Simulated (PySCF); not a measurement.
C₅H₇F, SMILES C1(F)CCC=1C. Atoms are numbered in the order given.

```xyz
13

C     -0.3736     2.0514     0.0000
C      0.1213     0.6565     0.0000
C     -0.4202    -0.5682     0.0000
F     -1.6697    -1.0042     0.0000
C      0.8518    -1.3492     0.0000
C      1.5188     0.0621     0.0000
H     -0.0150     2.6022     0.8857
H     -1.4724     2.0812     0.0000
H     -0.0150     2.6022    -0.8857
H      1.0475    -1.9587     0.8971
H      1.0475    -1.9587    -0.8971
H      2.1231     0.2765    -0.8970
H      2.1231     0.2765     0.8970
```
Charge 0, spin multiplicity 1.

Geometry optimised at PBE0-D3(BJ)/def2-SVP. This is a generated structure with no PubChem entry under its InChIKey; it may be hypothetical.

Two levels are set side by side: PBE/pcSseg-1 (PySCF) and PBE0/pcSseg-1 (PySCF). GIAO shifts against CFCl3 (¹⁹F), TMS (¹H), TMS (¹³C) at the same level; non-relativistic, no solvent, atoms listed together averaged. Differences are taken from unrounded values.

```tsv
quantity	PBE
δ(¹³C) of C1 (ppm)	14.8
δ(¹³C) of C2 (ppm)	118.4
δ(¹³C) of C3 (ppm)	153.9
δ(¹⁹F) of F4 (ppm)	-111.4
δ(¹³C) of C5 (ppm)	35.9
δ(¹³C) of C6 (ppm)	27.1
δ(¹H) of H10, H11 (ppm)	2.93
δ(¹H) of H12, H13 (ppm)	2.22
```

Problem. These are the PBE values. What does PBE0 give? (Estimate from the structure and the level; the computed values follow.)

Solution. 
```
quantity                  PBE0  PBE minus PBE0
-----------------------  -----  --------------
δ(¹³C) of C1 (ppm)        14.5             0.2
δ(¹³C) of C2 (ppm)       120.0            -1.6
δ(¹³C) of C3 (ppm)       155.3            -1.4
δ(¹⁹F) of F4 (ppm)       -99.5           -11.9
δ(¹³C) of C5 (ppm)        34.6             1.4
δ(¹³C) of C6 (ppm)        25.8             1.4
δ(¹H) of H10, H11 (ppm)   2.90            0.03
δ(¹H) of H12, H13 (ppm)   2.20            0.02
```

Rough cost on one machine, each run with all the roots and properties that it gave: PBE0 against PBE within a factor of 2.
